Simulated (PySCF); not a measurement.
Deuteron quadrupole couplings in `CC(C)=C(C=O)C[SiH2]Cl`

Compound: C6H11ClOSi.
Structure used (GFN2-xTB), in Å, numbered top down from 1:
```
atom  x, y, z in Å
C1    -2.3618   -0.6865    0.8176
C2    -1.2605    0.0465    0.1275
C3    -1.7033    1.2516   -0.6367
C4     0.0539   -0.2861    0.1527
C5     0.5749   -1.4370    0.8368
O6     1.7645   -1.7055    0.8624
C7     1.0945    0.5296   -0.5488
Si8    2.8861   -0.0878   -0.2736
Cl9    3.9057    1.3954   -1.3153
H10   -3.0474   -1.0887    0.0709
H11   -2.0197   -1.4993    1.4480
H12   -2.9276    0.0130    1.4330
H13   -1.2966    2.1553   -0.1818
H14   -1.3272    1.2184   -1.6585
H15   -2.7864    1.3306   -0.6592
H16   -0.1261   -2.1077    1.3503
H17    1.0179    1.5717   -0.2292
H18    0.8851    0.5386   -1.6221
H19    3.4079    0.1219    1.0707
H20    3.2610   -1.2632   -1.0476
```

Level: PBE0/pcSseg-1 (PySCF, non-relativistic); Q(2H) = 0.00286 b; rigid geometry, the same for H and D, with no vibrational averaging.

**Question.** Rank these positions by the coupling χzz of a deuteron there, largest first.
A. H20 (Si–H hydrogen)
B. H11 (methyl hydrogen)
C. H16 (formyl hydrogen)
D. H13 (methyl hydrogen)

**Answer.** B (215 kHz), D (208 kHz), C (193 kHz), A (112 kHz).

**Question.** Give the electric field gradient Vzz (the principal value of largest size), its asymmetry and the 2H coupling at each hydrogen.

**Answer.** 
| atom | bonded to | bond length (Å) | Vzz (au) | η | χzz (kHz) |
| --- | --- | --- | --- | --- | --- |
| H10 | C1 | 1.091 | 0.3074 | 0.03 | 207 |
| H11 | C1 | 1.084 | 0.3194 | 0.04 | 215 |
| H12 | C1 | 1.090 | 0.3076 | 0.03 | 207 |
| H13 | C3 | 1.090 | 0.3090 | 0.02 | 208 |
| H14 | C3 | 1.089 | 0.3096 | 0.03 | 208 |
| H15 | C3 | 1.086 | 0.3135 | 0.04 | 211 |
| H16 | C5 | 1.098 | 0.2865 | 0.03 | 193 |
| H17 | C7 | 1.093 | 0.3077 | 0.03 | 207 |
| H18 | C7 | 1.094 | 0.3076 | 0.03 | 207 |
| H19 | Si8 | 1.457 | 0.1659 | 0.02 | 111 |
| H20 | Si8 | 1.456 | 0.1664 | 0.02 | 112 |

**Question.** Average by the element that carries the hydrogen.

**Answer.** on C: 207 kHz over 9 positions, mean bond length 1.091 Å; on Si: 112 kHz over 2 positions, mean bond length 1.457 Å.

**Question.** How does χzz go with the bond length over the 9 C–H bonds?

**Answer.** A straight-line fit has a slope of -13.4 kHz for each 0.01 Å, with a correlation coefficient of -0.90, over lengths from 1.084 to 1.098 Å. The longer bonds have the smaller couplings here.

The structure is a single GFN2-xTB conformer in the gas phase; no vibrational or solvent corrections. GFN2-xTB bond lengths can be off by several hundredths of an ångström, more for odd bonds, and the gradients follow them. The basis is small and wasn't made for field gradients, so the couplings can be 20 % off.

Timing: the PBE0/pcSseg-1 NMR shielding run behind this (20 atoms in its input) took 1.7 min of wall time on one thread of Intel Xeon at 2.7 GHz, with a peak memory of 1 GiB. The host was shared with other jobs.
